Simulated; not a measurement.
Species: Sm V. Configuration: [Kr] 4d10 4f4 5s1.75 5p6 5f0.25 (fractional occupations, a model configuration).

All-electron calculation, Dirac Kohn-Sham, RPBE, spin-unpolarised, spherical densities, finite nucleus; open shells are shared between the two j in proportion to 2j + 1; Fermi nuclear charge, rms radius 5.0819 fm. Program: a radial shooting solver on a logarithmic mesh with Libxc functionals.

Energy parts (Ry):
part                       energy
total                 -20861.0806
kinetic                22618.3060
electron-nucleus      -50885.8531
Hartree                 7876.1637
exchange-correlation    -469.6973

Orbitals (lengths in bohr, moments of r in powers of bohr; <r^-3> diverges for s and p1/2; r(90%) holds 90 % of the orbital's charge):
| orbital | occ. | eigenvalue (Ry) | <r^4> | r(90%) | <1/r> | <r^-3> | small-component weight |
|---|---|---|---|---|---|---|---|
| 1s1/2 | 2 | -3431.055 | 1.317e-06 | 0.0411 | 68.82 | - | 5.31e-02 |
| 2s1/2 | 2 | -563.8107 | 0.0002114 | 0.150 | 16.35 | - | 1.17e-02 |
| 2p1/2 | 2 | -534.5829 | 0.0001315 | 0.133 | 16.33 | - | 1.17e-02 |
| 2p3/2 | 4 | -490.2874 | 0.0001697 | 0.142 | 14.56 | 8886 | 1.09e-02 |
| 3s1/2 | 2 | -126.8064 | 0.008326 | 0.374 | 5.945 | - | 3.66e-03 |
| 3p1/2 | 2 | -114.2343 | 0.007628 | 0.367 | 5.858 | - | 3.60e-03 |
| 3p3/2 | 4 | -105.2659 | 0.009231 | 0.385 | 5.412 | 1855 | 3.38e-03 |
| 3d3/2 | 4 | -83.47435 | 0.006799 | 0.357 | 5.285 | 309.2 | 3.25e-03 |
| 3d5/2 | 6 | -81.52770 | 0.007213 | 0.362 | 5.173 | 277.1 | 3.19e-03 |
| 4s1/2 | 2 | -28.43253 | 0.2050 | 0.828 | 2.486 | - | 1.16e-03 |
| 4p1/2 | 2 | -23.60010 | 0.2346 | 0.858 | 2.381 | - | 1.09e-03 |
| 4p3/2 | 4 | -21.61020 | 0.2822 | 0.899 | 2.232 | 413.0 | 1.01e-03 |
| 4d3/2 | 4 | -13.64561 | 0.4040 | 0.985 | 2.020 | 58.47 | 8.56e-04 |
| 4d5/2 | 6 | -13.28581 | 0.4284 | 1.000 | 1.983 | 51.79 | 8.36e-04 |
| 4f5/2 | 1.71429 | -3.98544 | 1.735 | 1.39 | 1.514 | 7.559 | 5.15e-04 |
| 4f7/2 | 2.28571 | -3.93676 | 1.800 | 1.41 | 1.501 | 7.338 | 5.08e-04 |
| 5s1/2 | 1.75 | -6.52149 | 5.777 | 1.91 | 0.9978 | - | 2.73e-04 |
| 5p1/2 | 2 | -5.11116 | 8.566 | 2.11 | 0.9016 | - | 2.29e-04 |
| 5p3/2 | 4 | -4.78795 | 10.30 | 2.21 | 0.8527 | 66.99 | 2.11e-04 |
| 5f5/2 | 0.107143 | -1.30400 | 316.6 | 5.26 | 0.3523 | 0.4329 | 4.49e-05 |
| 5f7/2 | 0.142857 | -1.30127 | 320.2 | 5.28 | 0.3515 | 0.4279 | 4.48e-05 |

The highest occupied level is 5f7/2 at -17.705 eV. The density falls to 0.001 e/bohr^3 at r = 3.38 bohr. The electron density at the nucleus is 5.335e+05 e/bohr^3.

Timing: the run behind this took 0.2 s on one thread (processor not recorded).
